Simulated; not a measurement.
The numbers below are computed, except where a source is named.
Pb4+, configuration [Xe] 4f14 5d9 6s1 (not the ground configuration). Code: a radial shooting solver on a logarithmic mesh with Libxc functionals. Model: Dirac Kohn-Sham, LDA (Slater exchange, Perdew-Wang correlation), spin-unpolarised, spherical densities, point nucleus; open shells are shared between the two j in proportion to 2j + 1.

Normalised radial functions P(r) = r R(r) (large component), r in bohr:

```
   r/bohr * 4f7/2 (the largest magnitude, 1.52, reaches the edge; | marks zero)
  0.00128 *
 0.001708 *
 0.002296 *
 0.003062 *
 0.004117 *
 0.005535 *
 0.007383 *
 0.009926 *
  0.01324 *
   0.0178 *
  0.02393 *
  0.03192 *
  0.04291 |*
  0.05723 | *
  0.07695 |    *
   0.1035 |          *
    0.138 |                    *
   0.1855 |                                  *
   0.2474 |                                               *
   0.3327 |                                                      *
   0.4473 |                                                  *
   0.5965 |                                      *
    0.802 |                     *
     1.07 |         *
    1.438 |  *
    1.934 |*
    2.579 *
    3.467 *
    4.625 *
    6.218 *
```

4f7/2: eigenvalue -177.18 eV, 0 radial nodes, <r> = 0.457 bohr, 90 % of the charge inside 0.725 bohr.

Time and hardware: the calculation behind this took 0.16 s of wall time on one thread (processor not recorded).
